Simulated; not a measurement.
One change: `F[SiH2]O[SiH2]Cl` becomes `F[SiH2][O][GeH3]`.

PBE0-D4/def2-TZVP geometries, multiplicity 1. Each molecule was computed in one conformer, which needn't be the lowest.

Scalar relativity is left out up to krypton.

```
                                      property  `F[SiH2]O[SiH2]Cl`
zero-point energy (PBE0-D4/def2-TZVP) / kJ/mol               117.4
             LUMO energy (PBE/def2-TZVPP) / eV               -0.73
          HOMO–LUMO gap (PBE0/def2-TZVPP) / eV                9.20
         HOMO energy (ωB97M-V/def2-TZVPP) / eV              -11.28
         HOMO–LUMO gap (B3LYP/def2-TZVPP) / eV                8.76
       HOMO–LUMO gap (ωB97M-V/def2-TZVPP) / eV               13.18
```

(1) What does the change do to each property? (Best estimate.)

## Answers

(1) The program gave:
```
                                      property  `F[SiH2][O][GeH3]`  shift
zero-point energy (PBE0-D4/def2-TZVP) / kJ/mol               127.2    9.8
             LUMO energy (PBE/def2-TZVPP) / eV               -1.02  -0.29
          HOMO–LUMO gap (PBE0/def2-TZVPP) / eV                8.70  -0.50
         HOMO energy (ωB97M-V/def2-TZVPP) / eV              -11.11   0.17
         HOMO–LUMO gap (B3LYP/def2-TZVPP) / eV                8.25  -0.51
       HOMO–LUMO gap (ωB97M-V/def2-TZVPP) / eV               12.78  -0.40
```

With PBE0 the HOMO rises by 0.22 eV and the LUMO falls by 0.29 eV, so the gap narrows by about 0.51 eV. PBE moves the HOMO by 0.28 eV and ωB97M-V by 0.17 eV.

B3LYP here is the variant with VWN-RPA as its local correlation; programs differ in this.

Wall times of runs on species here (9 atoms): PBE0-D4/def2-TZVPP single point (2 runs), 2.7 to 5 s each; B97M-V/def2-TZVPP single point (2 runs), 7.5 to 12 s each; wB97M-V/def2-TZVPP single point (2 runs), 11 to 19 s each; PBE0-D4/def2-TZVP relaxation (2 runs), 25 s to 2.4 min each; PBE0-D4/def2-TZVP vibrational analysis (2 runs), 99 s to 3.2 min each. They ran on 4 threads of Arm Neoverse N1 or Arm Neoverse V2. The hosts were shared, and the program was a development build.
